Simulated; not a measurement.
C$_{2}$H$_{5}$BOSe, SMILES `CBOC=[Se]`, relaxed with RKS PBE-D4/def2-SVP from a rough embedded geometry. The force threshold is 0.03 eV/Å; the program also tests the step.

The species carries charge 0 and has multiplicity 1.

Start:

```xyz
10

C     0.460   -0.902    0.656
B    -0.651   -0.825   -0.413
O    -1.024    0.463   -1.012
C    -0.456    1.710   -0.745
Se    1.258    1.590    0.814
H     1.481   -0.553    0.181
H     0.261   -0.275    1.515
H     0.640   -1.938    0.947
H    -1.233   -1.838   -0.762
H    -0.737    2.570   -1.181
```

(1) By how much does the energy fall, and how many steps does the optimiser take? (Best estimate.)

(2) Which bonds change most? (An estimate is asked.)

(3) Give the relaxed structure. (An estimate is asked.)

Results:

(1) The calculation gave: 371.03 kJ/mol, in 22 steps, 4 of them rejected.

(2) The program gave: C4–Se5 from 2.321 to 1.778 Å; C4–H10 from 1.005 to 1.109 Å; B2–O3 from 1.469 to 1.392 Å; C1–H6 from 1.179 to 1.114 Å.

(3) The calculation gave: 
```xyz
10

C     0.412   -1.070    0.778
B    -0.371   -0.752   -0.533
O    -0.816    0.517   -0.892
C    -0.419    1.742   -0.535
Se    1.251    2.290   -0.271
H     1.459   -1.320    0.492
H     0.462   -0.249    1.518
H     0.007   -1.988    1.254
H    -0.705   -1.608   -1.331
H    -1.281    2.438   -0.481
```
